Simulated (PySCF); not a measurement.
Cl$_{5}$W, charge -1, singlet, geometry from GFN2-xTB of the parent state (such geometries of metal compounds can be far from the true shape) (a state made from the parent by changing its charge) (core potentials on W); PySCF with DF-HF/def2-SV(P).

PySCF was given this input:
```python
from pyscf import gto, scf

mol = gto.Mole()
mol.atom = '''
    W    -0.000000    0.000000   -0.000000
    Cl    1.845527   -0.408177   -1.167973
    Cl    0.962335   -0.981487    1.863601
    Cl   -0.962335    0.981487   -1.863601
    Cl   -1.635958   -1.502506    0.053472
    Cl   -0.209570    1.910682    1.114501
'''
mol.basis = 'def2-sv(p)'
mol.ecp = {'W': 'def2-sv(p)'}
mol.charge = -1
mol.spin = 0
mol.verbose = 4
mol.build()

mf = scf.RHF(mol)
mf = mf.density_fit(auxbasis='def2-universal-jkfit')
mf.kernel()
```

Task: Predict the main parts of the log of this PySCF run.

Result: 
```
PySCF version 2.14.0

[INPUT] verbose = 4
[INPUT] num. atoms = 6
[INPUT] num. electrons = 100
[INPUT] charge = -1
[INPUT] spin (= nelec alpha-beta = 2S) = 0
[INPUT] symmetry False subgroup None
[INPUT] Mole.unit = angstrom
[INPUT] Symbol           X                Y                Z      unit          X                Y                Z       unit  Magmom
[INPUT]  1 W      0.000000000000   0.000000000000   0.000000000000 AA    0.000000000000   0.000000000000   0.000000000000 Bohr   0.0
[INPUT]  2 Cl     1.845527000000  -0.408177000000  -1.167973000000 AA    3.487540585490  -0.771342740347  -2.207149090887 Bohr   0.0
[INPUT]  3 Cl     0.962335000000  -0.981487000000   1.863601000000 AA    1.818549590083  -1.854741624821   3.521695495466 Bohr   0.0
[INPUT]  4 Cl    -0.962335000000   0.981487000000  -1.863601000000 AA   -1.818549590083   1.854741624821  -3.521695495466 Bohr   0.0
[INPUT]  5 Cl    -1.635958000000  -1.502506000000   0.053472000000 AA   -3.091512571291  -2.839324840516   0.101047435333 Bohr   0.0
[INPUT]  6 Cl    -0.209570000000   1.910682000000   1.114501000000 AA   -0.396029903925   3.610665691136   2.106101655554 Bohr   0.0

nuclear repulsion = 716.987207455551
number of shells = 51
number of NR pGTOs = 230
number of NR cGTOs = 115
basis = def2-sv(p)
ecp = {'W': 'def2-sv(p)'}

******** <class 'pyscf.df.df_jk.DFRHF'> ********
method = DFRHF
initial guess = minao
damping factor = 0
level_shift factor = 0
DIIS = <class 'pyscf.scf.diis.CDIIS'>
diis_start_cycle = 1
diis_space = 8
diis_damp = 0
SCF conv_tol = 1e-09
SCF conv_tol_grad = None
SCF max_cycles = 50
direct_scf = False
Set gradient conv threshold to 3.16228e-05
Initial guess from minao.
******** <class 'pyscf.df.df.DF'> ********
auxbasis = def2-universal-jkfit
init E= -2350.41413868668

WARN: HOMO -0.299372611561353 == LUMO -0.299372573585272

cycle= 1 E= -2363.29342502282  delta_E= -12.9  |g|= 0.693  |ddm|=  7.7
  HOMO = -0.158164884373781  LUMO = 0.14352037819693  gap/eV = 8.20927
cycle= 2 E= -2363.35319304362  delta_E= -0.0598  |g|= 0.286  |ddm|= 1.14
  HOMO = -0.116537439659581  LUMO = 0.212640532619772  gap/eV = 8.95739
cycle= 3 E= -2363.37251142853  delta_E= -0.0193  |g|= 0.142  |ddm|= 0.417
  HOMO = -0.156811769095071  LUMO = 0.177150581933559  gap/eV = 9.08758
cycle= 4 E= -2363.37777977534  delta_E= -0.00527  |g|= 0.019  |ddm|= 0.201
  HOMO = -0.156174839387603  LUMO = 0.181704222514437  gap/eV = 9.19416
cycle= 5 E= -2363.3780253894  delta_E= -0.000246  |g|= 0.00604  |ddm|= 0.0503
  HOMO = -0.157955022834983  LUMO = 0.181362670375145  gap/eV = 9.23330
cycle= 6 E= -2363.37805322679  delta_E= -2.78e-05  |g|= 0.0013  |ddm|= 0.0209
  HOMO = -0.157965266602957  LUMO = 0.181487114487134  gap/eV = 9.23697
cycle= 7 E= -2363.37805477663  delta_E= -1.55e-06  |g|= 0.000495  |ddm|= 0.00314
  HOMO = -0.157930889449219  LUMO = 0.181617427074502  gap/eV = 9.23958
cycle= 8 E= -2363.37805504365  delta_E= -2.67e-07  |g|= 0.0001  |ddm|= 0.0015
  HOMO = -0.157924595427531  LUMO = 0.181635382726136  gap/eV = 9.23990
cycle= 9 E= -2363.37805505615  delta_E= -1.25e-08  |g|= 3.51e-05  |ddm|= 0.000364
  HOMO = -0.157925132793125  LUMO = 0.181634891073655  gap/eV = 9.23990
cycle= 10 E= -2363.37805505824  delta_E= -2.1e-09  |g|= 2.58e-05  |ddm|= 0.000125
  HOMO = -0.157924824888596  LUMO = 0.181634918224358  gap/eV = 9.23989
cycle= 11 E= -2363.3780550601  delta_E= -1.86e-09  |g|= 2.48e-05  |ddm|= 0.000119
  HOMO = -0.15792465016429  LUMO = 0.18163507405574  gap/eV = 9.23989
cycle= 12 E= -2363.37805506234  delta_E= -2.23e-09  |g|= 2.48e-05  |ddm|= 0.000144
  HOMO = -0.15792466730062  LUMO = 0.181635068405632  gap/eV = 9.23989
cycle= 13 E= -2363.37805506414  delta_E= -1.8e-09  |g|= 2.47e-05  |ddm|= 0.000116
  HOMO = -0.15792467208216  LUMO = 0.181635069256476  gap/eV = 9.23989
cycle= 14 E= -2363.37805506499  delta_E= -8.56e-10  |g|= 2.48e-05  |ddm|= 5.49e-05
  HOMO = -0.157924680373853  LUMO = 0.181635066222321  gap/eV = 9.23989
Extra cycle  E= -2363.37805506652  delta_E= -1.53e-09  |g|= 2.48e-05  |ddm|= 9.87e-05
converged SCF energy = -2363.37805506652
```
